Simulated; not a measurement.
Task: The mean radii <r> (bohr) of the occupied orbitals of an atom or ion are listed with their occupations. Method: Dirac Kohn-Sham, BLYP, spin-unpolarised, spherical densities, point nucleus; computed with a radial shooting solver on a logarithmic mesh with Libxc functionals.

| orbital | occ. | <r> |
|---|---|---|
| 1s1/2 | 2 | 0.008827 |
| 2s1/2 | 2 | 0.03630 |
| 2p1/2 | 2 | 0.02787 |
| 2p3/2 | 4 | 0.04238 |
| 3s1/2 | 2 | 0.09726 |
| 3p1/2 | 2 | 0.08984 |
| 3p3/2 | 4 | 0.1155 |
| 3d3/2 | 4 | 0.09812 |
| 3d5/2 | 6 | 0.1048 |
| 4s1/2 | 2 | 0.2065 |
| 4p1/2 | 2 | 0.2021 |
| 4p3/2 | 4 | 0.2457 |
| 4d3/2 | 4 | 0.2352 |
| 4d5/2 | 6 | 0.2458 |
| 4f5/2 | 6 | 0.2223 |
| 4f7/2 | 5 | 0.2272 |
| 5s1/2 | 2 | 0.3833 |
| 5p1/2 | 2 | 0.3851 |
| 5p3/2 | 4 | 0.4480 |
| 6s1/2 | 2 | 0.6256 |

Name the element and its charge. Open shells, if any, fill j = l - 1/2 first.

Result: Z = 117, tennessine, charge +50: Ts50+ in [Xe] 4f11 6s2. The 1s radius gives Z: for a bare nucleus <r> = (2 gamma + 1)/(2Z) with gamma = sqrt(1 - (Z/c)^2), 0.008723 bohr for Z = 117, and screening makes it slightly larger (0.008827 here). The occupations add up to 67, and the charge is Z minus that.

Time and hardware: the calculation behind this took 0.2 s (wall time) on one thread (processor not recorded).
